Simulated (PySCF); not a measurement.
NMR data simulated for an unnamed compound:

¹H NMR (600 MHz, computed): δ 4.55 (m, 1H), 2.11 (br s, 1H).

¹³C{¹H} NMR (computed): δ 130.6 (C), 77.2 (CH).

No solvent model, relativity neglected, rapidly exchanging positions averaged, single conformer. GFN2-xTB structure; shielding tensors at PBE0/pcSseg-1 (GIAO); PySCF.

Chemical shifts δ = σref − σ; ¹H and ¹³C against TMS, all at this level.

Which of these does the molecule contain: a CF3 group, an amide, a tert-butyl group, an OH group, a carboxylic acid?

Results:


- A CF3 group: yes (δC 130.6).
- An amide: no.
- A tert-butyl group: no.
- An OH group: yes (δH 2.11 (br s)).
- A carboxylic acid: no.

The data belong to (CF3)2CHOH (HFIP), C3H2F6O; they needn't prove each group on their own.

Carbon signals by region: 1 in the sp2 and nitrile region (100–160 ppm), 1 at 50–100 ppm.

OH/NH shifts are gas-phase values; hydrogen bonding in solution moves them, usually downfield. Splittings by ¹⁹F in the carbon and heteronuclear signals aren't shown, as no couplings were computed. Shifts are as computed. Against solution values, carbons near 30 ppm lie about +3 ppm off and those near 130 ppm about +5 ppm. Of 1211 compounds with measured shifts, 218 miss one by over three times the rms of a fit or turn the order of signals round; such compounds aren't used in these exercises.

Timing: the PBE0/pcSseg-1 NMR shielding run behind this (12 atoms in its input) took 21 s of wall time on one thread (processor not recorded).
